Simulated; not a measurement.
Values are calculated unless marked as measured or tabulated.
Isoelectronic series with 11 electrons, each ion in its NIST ground configuration. Level of theory: Dirac Kohn-Sham, PBEsol, spin-unpolarised, spherical densities, point nucleus (a radial shooting solver on a logarithmic mesh with Libxc functionals). Total energies (hartree) and orbital eigenvalues (hartree):

| ion | configuration | E (hartree) | 3s1/2 | 2p3/2 |
|---|---|---|---|---|
| Er57+ | [Ne] 3s1 | -9400.4892 | -212.0361 | -464.3232 |
| Os65+ | [Ne] 3s1 | -12031.5575 | -277.7433 | -596.7567 |
| Po73+ | [Ne] 3s1 | -15087.1599 | -354.9508 | -746.5425 |
| U81+ | [Ne] 3s1 | -18631.5661 | -445.4236 | -914.0401 |
| Fm89+ | [Ne] 3s1 | -22759.3075 | -551.7307 | -1099.645 |
| Hs97+ | [Ne] 3s1 | -27619.1093 | -677.8544 | -1303.769 |

Run times: 6 timed runs behind this took 0.04 to 0.05 s of wall time each (median 0.04 s), on one thread (processor not recorded).
